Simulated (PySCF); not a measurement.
CHClOSi, SMILES `Cl[Si]C=O` (charge 0, multiplicity 3)

Level of theory: PBE0-D3(BJ)/def2-TZVP in PySCF.

```
Quantity                                               Result
-----------------------------  ------------------------------
highest occupied spin orbital                        -6.03 eV
dipole moment                                          0.82 D
total energy                                     -23490.07 eV
cost                           around 90 core-seconds (rough)
```

```xyz
5

O     -1.9158    -0.3996     0.1531
C     -0.7889    -0.0345    -0.0068
Si     0.8621    -0.8863     0.4992
Cl     2.3571     0.3986    -0.1374
H     -0.5145     0.9218    -0.5082
```
Charge 0, spin multiplicity 3.
